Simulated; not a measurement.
Sg2+, configuration [Hg] 5f14 6p4 6d3 7s1 6f2 (not the ground configuration). All-electron calculation, scalar-relativistic Kohn-Sham, PW91, spin-polarised, spherical densities, point nucleus; open shells are filled with parallel spins first (spin-orbit coupling, left out, can overturn this in heavy ions). Program: a radial shooting solver on a logarithmic mesh with Libxc functionals.

Local quantities along the radius. ELF = 1/(1 + alpha^2) is the electron localisation function; alpha = (tau - tau_W)/tau_unif compares the Pauli kinetic energy density with that of the uniform gas (summed over spins); 4 pi r^2 rho is in e/bohr; r v_xc is r times the local exchange-correlation potential of spin up (hartree bohr); s = |grad rho|/(2 (3 pi^2)^(1/3) rho^(4/3)) is the reduced gradient. tau is taken from the large components.

r (bohr)	ELF	alpha	4 pi r^2 rho	r v_xc	s
0.001477	0.999	0.02514	73.99	-0.2438	0.8361
0.00205	0.999	0.03543	98.62	-0.2869	0.7624
0.002846	0.997	0.05418	125.2	-0.3362	0.7236
0.003951	0.992	0.09216	148.6	-0.3886	0.7175
0.005441	0.970	0.1756	161.6	-0.4374	0.7402
0.007553	0.869	0.3874	159.1	-0.4783	0.7769
0.01049	0.564	0.8788	144.8	-0.5074	0.7559
0.01444	0.337	1.401	138.5	-0.5370	0.5548
0.02004	0.460	1.083	162.9	-0.6342	0.3122
0.02783	0.716	0.6301	206.6	-0.7925	0.3107
0.03832	0.712	0.6365	213.8	-0.8840	0.4346
0.0532	0.405	1.211	178.1	-0.8940	0.4409
0.07385	0.457	1.090	187.2	-1.024	0.2039
0.1025	0.698	0.6584	214.3	-1.237	0.3005
0.1412	0.425	1.163	160.0	-1.199	0.4179
0.196	0.483	1.035	152.7	-1.341	0.1598
0.272	0.699	0.6562	149.2	-1.524	0.3601
0.3746	0.324	1.443	75.17	-1.283	0.4987
0.5201	0.561	0.8838	63.67	-1.436	0.2156
0.722	0.593	0.8291	50.01	-1.477	0.4162
0.9942	0.449	1.108	25.72	-1.349	0.5459
1.38	0.446	1.115	11.48	-1.259	0.7051
1.916	0.383	1.269	4.458	-1.108	0.9047
2.66	0.240	1.780	1.739	-0.9369	1.093
3.663	0.073	3.555	0.7487	-0.7926	1.157
5.085	0.037	5.075	0.3369	-0.7084	1.589
7.058	0.009	10.47	0.07966	-0.4525	3.575
9.72	0.001	41.76	0.007235	-0.5854	10.77

On this mesh the ELF has minima near r = 0.014, 0.062, 0.17, 0.37 bohr, which separate the shells, and maxima near 0.033 (0.75), 0.10 (0.70), 0.27 (0.70), 0.61 (0.65).

Timing: the run behind this needed 0.62 s on one thread (processor not recorded).
